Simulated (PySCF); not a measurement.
Molecule: SMILES C#C/C=C\[Se]C, C5H6Se.

Bonds (- single, = double, # triple, : aromatic): C1#C2, C2-C3, C3=C4, C4-Se5, Se5-C6. C1 carries H7; C3 carries H8; C4 carries H9; C6 carries H10, H11, H12. Stereochemistry as in C#C/C=C\[Se]C.

Frames of a GFN2-xTB Langevin trajectory at 600 K; GIAO PBE0/pcSseg-1 shieldings in PySCF 2.14.0 with density-fitted response routines, gas phase, non-relativistic; equivalent atoms averaged within each frame.

δ = σ(ref) − σ, references computed at the same level: 13C (σ = 186.93 ppm), 1H (σ = 31.72 ppm) against TMS; Me2Se for 77Se (σ = 1758.31 ppm). The references are static minima.

Task: How do the shifts (ppm) fluctuate along the trajectory?

Result: 
| time (fs) | C4 | C3 | C1 | C2 | C6 | Se5 | H8 | H9 | H7 | H10/H11/H12 |
| --- | --- | --- | --- | --- | --- | --- | --- | --- | --- | --- |
| 250 | 157.1 | 131.9 | 96.3 | 88.5 | 16.3 | 463 | 6.83 | 6.78 | 4.10 | 3.79 |
| 425 | 164.2 | 126.0 | 102.1 | 108.7 | 29.2 | 263 | 6.58 | 8.72 | 4.14 | 2.56 |
| 625 | 164.6 | 137.1 | 109.5 | 90.0 | 15.3 | 293 | 8.21 | 6.54 | 4.12 | 2.96 |
| 800 | 165.5 | 120.3 | 104.1 | 91.9 | 10.8 | 321 | 6.29 | 8.05 | 2.91 | 1.78 |
| 1000 | 146.5 | 120.6 | 100.8 | 89.1 | 27.0 | 280 | 6.07 | 6.47 | 4.94 | 2.64 |
| mean of frames | 159.6 | 127.2 | 102.6 | 93.6 | 19.7 | 324 | 6.79 | 7.31 | 4.04 | 2.74 |
| standard deviation | 8.0 | 7.3 | 4.8 | 8.5 | 7.9 | 81 | 0.84 | 1.02 | 0.72 | 0.73 |

5 frames give an uncertainty of the mean of about the standard deviation over 2.2 at best, since frames this close in time may not be independent; classical motion lacks zero-point vibration, and the reference would need the same averaging.

Time and hardware: 5 timed runs behind this (PBE0/pcSseg-1 NMR shielding; inputs of 12 atoms) took 12 to 13 s of wall time each (median 13 s), on one thread of AMD EPYC 9R14. The hosts were shared, so the times are rough.
